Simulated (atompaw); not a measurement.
## Bi PAW (atompaw): all-electron and pseudo phase curves

Bi, PAW, made with atompaw 4.2.0.5 (PBEsol, scalar-relativistic). Core [Xe] 4f14 5d10, reference 6s2 6p3. Waves: 6s (bound): rc 1.85 bohr; 6s channel at 0.45 Ry: rc 1.85 bohr; 6p (bound): rc 2.45 bohr; 6p channel at 4.1 Ry: rc 2.45 bohr. Local part: ultrasoft scheme with l = 2 at 1 Ry, radius 2.45 bohr. Core correction: smooth core density matched at 2.20 bohr. Augmentation charge: sinc compensation charge, radius 1.85 bohr; PAW radius 2.45 bohr; waves and projectors: custom rrkj gramschmidtortho.

The phase is arctan(r·u′/u) with u = r·R(r), unwrapped; energies in Ry, scanned from -3 to 5 Ry. A pole is an energy at which the radial function vanishes at the test radius. The pseudo phase is shifted by a multiple of π to meet the all-electron one at the reference energy, and phase errors are pseudo minus all-electron; the curves can meet again beyond the range given. Levels narrower than the energy grid can be missing from the lists of poles.

Q: For each channel, where are the poles, and over which energies does the pseudopotential scatter like the atom?

A:

```csv
channel,radius (bohr),reference energy (Ry),"poles, all-electron","poles, pseudo",unbroken range about the reference energy with phases within 0.05 rad,phase error 1 Ry above the reference energy (rad)
s,2.47,-1.07,0.43,0.43,below 4.3,-0.000
p,2.47,-0.34,2.37,2.37,the whole range,-0.000
```

Phases in the p channel:

```json
{"E (Ry)": "-3.00", "all-electron": "1.287", "pseudo": "1.286"}
{"E (Ry)": "-2.76", "all-electron": "1.269", "pseudo": "1.268"}
{"E (Ry)": "-2.52", "all-electron": "1.248", "pseudo": "1.247"}
{"E (Ry)": "-2.28", "all-electron": "1.222", "pseudo": "1.221"}
{"E (Ry)": "-2.04", "all-electron": "1.190", "pseudo": "1.189"}
{"E (Ry)": "-1.80", "all-electron": "1.149", "pseudo": "1.148"}
{"E (Ry)": "-1.56", "all-electron": "1.094", "pseudo": "1.094"}
{"E (Ry)": "-1.32", "all-electron": "1.019", "pseudo": "1.019"}
{"E (Ry)": "-1.08", "all-electron": "0.910", "pseudo": "0.909"}
{"E (Ry)": "-0.84", "all-electron": "0.739", "pseudo": "0.739"}
{"E (Ry)": "-0.60", "all-electron": "0.460", "pseudo": "0.460"}
{"E (Ry)": "-0.36", "all-electron": "0.028", "pseudo": "0.028"}
{"E (Ry)": "-0.12", "all-electron": "-0.469", "pseudo": "-0.469"}
{"E (Ry)": "0.12", "all-electron": "-0.846", "pseudo": "-0.846"}
{"E (Ry)": "0.36", "all-electron": "-1.079", "pseudo": "-1.080"}
{"E (Ry)": "0.60", "all-electron": "-1.225", "pseudo": "-1.225"}
{"E (Ry)": "0.84", "all-electron": "-1.321", "pseudo": "-1.321"}
{"E (Ry)": "1.08", "all-electron": "-1.389", "pseudo": "-1.389"}
{"E (Ry)": "1.32", "all-electron": "-1.440", "pseudo": "-1.440"}
{"E (Ry)": "1.56", "all-electron": "-1.480", "pseudo": "-1.480"}
{"E (Ry)": "1.80", "all-electron": "-1.512", "pseudo": "-1.512"}
{"E (Ry)": "2.04", "all-electron": "-1.539", "pseudo": "-1.539"}
{"E (Ry)": "2.28", "all-electron": "-1.562", "pseudo": "-1.563"}
{"E (Ry)": "2.52", "all-electron": "-1.583", "pseudo": "-1.584"}
{"E (Ry)": "2.76", "all-electron": "-1.603", "pseudo": "-1.603"}
{"E (Ry)": "3.00", "all-electron": "-1.621", "pseudo": "-1.621"}
{"E (Ry)": "3.24", "all-electron": "-1.638", "pseudo": "-1.638"}
{"E (Ry)": "3.48", "all-electron": "-1.656", "pseudo": "-1.656"}
{"E (Ry)": "3.72", "all-electron": "-1.673", "pseudo": "-1.673"}
{"E (Ry)": "3.96", "all-electron": "-1.691", "pseudo": "-1.691"}
{"E (Ry)": "4.20", "all-electron": "-1.710", "pseudo": "-1.710"}
{"E (Ry)": "4.44", "all-electron": "-1.731", "pseudo": "-1.731"}
{"E (Ry)": "4.68", "all-electron": "-1.754", "pseudo": "-1.754"}
{"E (Ry)": "4.92", "all-electron": "-1.780", "pseudo": "-1.780"}
```

The atompaw run behind this took 10 s (wall time) on one thread (processor not recorded).
